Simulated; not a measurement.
The numbers below are computed, except where a source is named.
Coulomb parameter of the 5f shell of the thorium ion Th+ in the model configuration [Rn] 5f1 6d1 7s1, as a second difference U = [E(n + 0.25) + E(n - 0.25) - 2 E(n)] / (0.25)^2 with all orbitals relaxed. "Bare": the charge of the atom changes with n. "Screened": the 7s shell takes up the change at fixed total charge, which measures U(5f,5f) + U(7s,7s) - 2 U(5f,7s). Code: a radial shooting solver on a logarithmic mesh with Libxc functionals. Model: scalar-relativistic Kohn-Sham, r2SCAN, spin-unpolarised, spherical densities, finite nucleus; meta-GGA in the generalised Kohn-Sham scheme; Fermi nuclear charge, rms radius 5.7848 fm.

case                     configuration  E - E(n) (eV)
start                 [Rn] 5f1 6d1 7s1          0.000
bare +0.25         [Rn] 5f1.25 6d1 7s1         -1.372
bare -0.25         [Rn] 5f0.75 6d1 7s1          1.989
screened +0.25  [Rn] 5f1.25 6d1 7s0.75          0.581
screened -0.25  [Rn] 5f0.75 6d1 7s1.25         -0.443

U(bare) = 9.871 eV, U(screened by 7s) = 2.220 eV, against the Slater integral F0(5f,5f) = 14.686 eV with frozen orbitals.

Cost: 5 timed runs behind this took 0.22 to 0.24 s of wall time each (median 0.22 s), on one thread (processor not recorded).
